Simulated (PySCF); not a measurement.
# Vertical excitation energies

Compound: Ga(py)H3, C5H8GaN.
Z-matrix (Å and degrees, PBE0-D3(BJ)/def2-SVP geometry), rows numbered from 1:
```
Ga
N   1  2.1278
C   2  1.3359  1  120.20
C   3  1.3899  2  122.00  1   178.00
C   4  1.3924  3  118.68  2     0.13
C   5  1.3928  4  118.97  3     0.04
C   2  1.3359  1  120.10  3   178.29
H   3  1.0931  2  115.99  1    -2.30
H   4  1.0912  3  119.87  2   179.97
H   5  1.0924  4  120.51  3   179.89
H   6  1.0911  5  121.45  4   179.83
H   7  1.0935  2  116.04  1     2.30
H   1  1.5845  2   98.14  3    27.57
H   1  1.5844  2   99.90  3   -92.02
H   1  1.5848  2   98.38  3   148.81
```

The calculation used TDDFT PBE0/def2-SVPD, vertical, gas phase, core orbitals frozen in the response (PySCF). The PBE0/def2-SVPD calculation is non-relativistic and has no spin–orbit coupling, an omission that weighs most on gallium.

```
state  E (eV)  ν̃ (cm⁻¹)       f  |μ| (D)     main configurations (H = HOMO, L = LUMO)
   S1    4.30      34650   0.043     1.63                                    H→L (99%)
   S2    4.41      35560  0.0007     0.20                                 H-1→L (100%)
   S3    4.81      38760  0.0005     0.16                                  H→L+1 (97%)
   S4    5.00      40310  0.0035     0.43                               H-1→L+1 (100%)
   S5    5.54      44670  0.0028     0.37                                  H-3→L (97%)
   S6    5.63      45400   0.050     1.53                   H-2→L (79%), H-4→L+1 (18%)
   S7    6.10      49210  0.0002     0.10                                H-3→L+1 (98%)
   S8    6.43      51860   0.017     0.85                     H→L+2 (73%), H→L+4 (15%)
   S9    6.46      52140   0.015     0.79                   H-2→L+1 (57%), H-4→L (33%)
  S10    6.61      53340   0.014     0.75                 H-1→L+2 (79%), H-1→L+4 (16%)
  S11    6.99      56390   0.062     1.54         H→L+4 (66%), H→L+3 (25%), H→L+2 (8%)
  S12    7.18      57900   0.048     1.33                 H-1→L+4 (64%), H-1→L+3 (28%)
  S13    7.29      58820   0.038     1.18        H→L+3 (70%), H→L+4 (16%), H→L+2 (11%)
  S14    7.43      59940   0.784     5.28                   H-4→L (58%), H-2→L+1 (35%)
  S15    7.46      60130  0.0063     0.47  H-1→L+3 (47%), H-4→L+1 (19%), H-1→L+2 (12%)
```

Triplets (Tamm–Dancoff): T1 3.97 eV, H→L (71%), H-4→L (14%), H-2→L+1 (13%); T2 4.36 eV, H-1→L (65%), H-2→L (32%); T3 4.43 eV, H-2→L (62%), H-1→L (35%); T4 4.44 eV, H-2→L+1 (67%), H→L (24%).

The lowest singlet lies at 4.30 eV (289 nm, ultraviolet) and is of moderate strength; its leading configuration is HOMO→LUMO (99%). The most intense listed level is S14 at 7.43 eV (167 nm, f = 0.784), 3.14 eV above S1. Löwdin shares by element: HOMO hydrogen 55% or more, gallium 39%; LUMO carbon 49% or more, nitrogen 22% (atoms not listed hold the other 29%). Orbital energies (eV): HOMO-3 -9.04, HOMO-2 -8.64, HOMO-1 -7.36, HOMO -7.17, LUMO -2.00, LUMO+1 -1.44, LUMO+2 0.23. The listed states span 3.16 eV, and the widest gap between neighbours is 0.54 eV (S4 to S5). Of the 15 states listed, 9 reach f = 0.01 and 2 stay under 0.0005. Singlets were solved by full linear response, triplets in the Tamm–Dancoff approximation.

Hardware: one thread of an Intel Xeon at 2.50 GHz, no GPU, on a shared host. Cost: 3.0 min wall, 2.5 min CPU (grids of density and orbitals included), 0.97 GiB resident at most.

One conformer stands for the species.
